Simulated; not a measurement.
Another site gives an ion 2.37 eV lower (`c1cc[nH+]cc1`) at the level frozen-core CCSD(T)/cc-pVTZ // PBE0-D4/def2-TZVP.

Species: C$_{5}$H$_{6}$N, SMILES `C1=CN=CC[CH+]1` (not the most basic site) (charge 1, multiplicity 1).

Problem. Give a relaxed geometry from PBE0-D4/def2-TZVP.

Solution. the end point of this relaxation (outside a Z-matrix the atoms follow the SMILES, hydrogens last).
Bonded distances (Å): C1–C2 1.405, C1–C6 1.361, C1–H7 1.083, C2–N3 1.346, C2–H8 1.088, N3–C4 1.299, C4–C5 1.461, C4–H9 1.089, C5–C6 1.457, C5–H10 1.108, C5–H11 1.107, C6–H12 1.085. Bond angles (°): C2–C1–C6 117.9, C2–C1–H7 119.9, C6–C1–H7 122.2, C1–C2–N3 125.9, C1–C2–H8 119.3, N3–C2–H8 114.8, C2–N3–C4 117.0, N3–C4–C5 124.2, N3–C4–H9 117.1, C5–C4–H9 118.7, C4–C5–C6 115.7, C4–C5–H10 109.1, C4–C5–H11 109.5, C6–C5–H10 110.7, C6–C5–H11 111.0, H10–C5–H11 99.7, C1–C6–C5 119.3, C1–C6–H12 121.7, C5–C6–H12 119.0.
